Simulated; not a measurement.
Ideal-gas functions of BH₃OSeSi, SMILES `[SeH][SiH]1BO1` at 400 K and 1 bar, from a frequency run at PBE0-D4/def2-TZVP.

Molar mass 136.88 g/mol, point group C1 (symmetry number 1), electronic degeneracy 1, moments of inertia 37.201, 301.276, 308.481 u Å². Harmonic wavenumbers (cm⁻¹, unscaled): 167, 195, 210, 388, 549, 608, 646, 743, 764, 807, 988, 1333, 2251, 2435, 2691.

Use S(trans) = R[1.5 ln M + 2.5 ln T − 1.1517]; rotational temperatures θ = 24.2544 K / I; S(rot) = R[ln(√π/σ · √(T³/θAθBθC)) + 1.5]; for each mode x = 1.438777 ν̃/T, S = R[x/(eˣ − 1) − ln(1 − e⁻ˣ)] and H = RT x/(eˣ − 1); 1 cm⁻¹ = 0.0119627 kJ/mol; R = 8.31446 J/(mol·K).

**Question.** By hand: the entropy, in J/(mol·K).

**Answer.** Translation 176.3. Rotation: θ = 0.652, 0.0805, 0.0786 K, giving 114.8. Vibration, mode by mode: 12.68, 11.43, 10.84, 6.19, 3.89, 3.29, 2.95, 2.24, 2.11, 1.87, 1.11, 0.40, 0.02, 0.01, 0.01, in all 59.1. Electronic 0.0. Sum 350.2 J/(mol·K).

**Question.** By hand: H − E and G − E in kJ/mol, counted from the electronic energy.

**Answer.** Zero-point energy ½ × 14775 × 0.0119627 = 88.4; thermal vibration 13.6; translation, rotation and pV give 4 RT = 13.3. H − E = 115.3 kJ/mol, and G − E = 115.3 − 400 × 350.2/1000 = -24.8 kJ/mol.

Vibration gives 17 % of the entropy. The sum counts one conformer and one mirror image; others add a mixing term.

Wall-clock times of runs on this molecule (7 atoms): PBE0-D4/def2-TZVP relaxation, 39 s; PBE0-D4/def2-TZVP vibrational analysis, 1.8 min. They ran on 2 threads of Arm Neoverse V2. The hosts were shared, so the times are rough. The program was a development build.
